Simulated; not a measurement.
A set of 12 reactions (redistribution), with CCSD(T)/CBS values in kJ/mol:

```tsv
reaction	ΔE
`[CH3][Zr]([OH])([OH])[OH]` + `[F][Cd][SH]` → `[OH][Zr]([OH])([OH])[SH]` + `[CH3][Cd][F]`	-42.9
`C[O][Cd][F]` + `[Cl][In]([Cl])[Br]` → `[F][Cd][Cl]` + `C[O][In]([Cl])[Br]`	-40.4
`[AlH2][SiH2][GeH3]` + `CB[SiH2]BC` → `C[BH][GeH3]` + `CB[SiH2][SiH2][AlH2]`	-2.4
`ClB[TeH]` + `O=CB(F)F` → `O=CB[TeH]` + `FB(F)Cl`	-7.8
`[SH][Al]([Cl])[Cl]` + `[NH2][Ga]([F])[SH]` → `[NH2][Al]([SH])[Cl]` + `[F][Ga]([SH])[Cl]`	-0.7
`C[S][Al]([F])[Cl]` + `C[SiH]([AlH2])Cl` → `C[SiH](Cl)[Al]([F])[Cl]` + `C[S][AlH2]`	-18.4
`[NH2][Y]([OH])[F]` + `C[N](C)[Ge][OH]` → `C[N](C)[Y]([NH2])[F]` + `[OH][Ge][OH]`	66.4
`[CH3][GaH][Se]C` + `O=CBF` → `[CH3][GaH][CH]=O` + `C[Se]BF`	52.3
`C[O][AlH][GeH3]` + `[F][GaH][Cl]` → `C[O][AlH2]` + `[F][Ga]([Cl])[GeH3]`	-16.8
`FCO[SiH3]` + `B[SiH2]CB[SiH3]` → `B[SiH2]C[SiH3]` + `FCOB[SiH3]`	19.6
`CB(O)F` + `CC(C)O[SiH]` → `CC(C)OB(O)F` + `C[SiH]`	29.0
`[NH2][AlH][SiH2]S` + `O[SiH2]O[SiH](F)F` → `F[SiH](F)O[SiH2]S` + `[NH2][AlH][SiH2]O`	32.2
```

Computed with an electronic-structure code on PBE0-D4/def2-TZVP structures; ΔE is electronic, products minus reactants. CCSD(T)/CBS adds triple-zeta CCSD(T) − MP2 to the extrapolated MP2 energy (def2 sets, frozen cores). This one scheme is used for every species. DFT in def2-TZVPP. B3LYP here is the variant with VWN-RPA as its local correlation; programs differ in this. Elements past krypton have def2 core potentials. For Br, Cd, Ga, Ge, In, Se, Te, Y, Zr outer-core shells are correlated without core-valence functions, which leaves a few kJ/mol of doubt a bond. Scalar relativity is left out up to krypton. One conformer a species, not always the lowest. Close contacts that the SMILES don't draw, and that count in the energies: H···B 1.28 Å in `B[SiH2]CB[SiH3]`.

Q: Give the mean, mean absolute and largest difference (level minus CCSD(T)/CBS, kJ/mol) for: PBE0-D4, ωB97X-V, PBE, PBE0, B3LYP, HF/def2-TZVPP, SCS-MP2/def2-TZVPP, CCSD/def2-TZVPP, HF/def2-QZVPP, MP2/def2-QZVPP, SCS-MP2/def2-QZVPP, HF/CBS(def2), MP2/CBS(def2), CCSD/CBS(def2). (Best estimate.)

A: The calculation gave: 
```tsv
level	mean	mean absolute	largest
PBE0-D4	0.7	5.2	25.4
ωB97X-V	-1.1	2.5	5.5
PBE	0.4	8.8	28.0
PBE0	0.5	5.5	19.7
B3LYP	-2.4	7.3	-21.6
HF/def2-TZVPP	-6.5	15.0	-94.9
SCS-MP2/def2-TZVPP	-1.4	4.6	-13.0
CCSD/def2-TZVPP	-2.1	4.4	-19.7
HF/def2-QZVPP	-6.2	15.0	-93.7
MP2/def2-QZVPP	1.0	3.7	16.0
SCS-MP2/def2-QZVPP	-0.5	3.1	-9.3
HF/CBS(def2)	-6.1	15.0	-93.6
MP2/CBS(def2)	1.5	3.7	18.3
CCSD/CBS(def2)	-0.6	2.5	-13.5
```

The largest T1 diagnostic in the set is 0.018, for `C[O][Cd][F]` (customary mark 0.02).

CCSD(T)/CBS is a level of theory with its own doubt, and the functionals carry their triple-zeta basis error, so these figures describe this set and don't rank the functionals.

Wall times of runs on species here (3 to 15 atoms): PBE0-D4/def2-TZVPP single point (48 runs), 0.85 to 15 s each on 2 to 4 threads, plus one NVIDIA H100 GPU for 2 of the runs; MP2/def2-QZVPP single point (44 runs), 3.4 to 46 s each on 2 to 4 threads, plus one NVIDIA H100 GPU for 3 of the runs; PBE0-D4/def2-TZVP relaxation (48 runs), 7 s to 5.3 min each on 2 to 4 threads, plus one NVIDIA H100 GPU for 3 of the runs; PBE0-D4/def2-TZVP vibrational analysis (39 runs), 13 s to 5.3 min each on 2 to 4 threads, plus one NVIDIA H100 GPU for one of the runs. They ran on various AMD EPYC, Arm Neoverse and Intel Xeon processors (where recorded). Some hosts and some GPUs were shared with other jobs. The program was a development build.
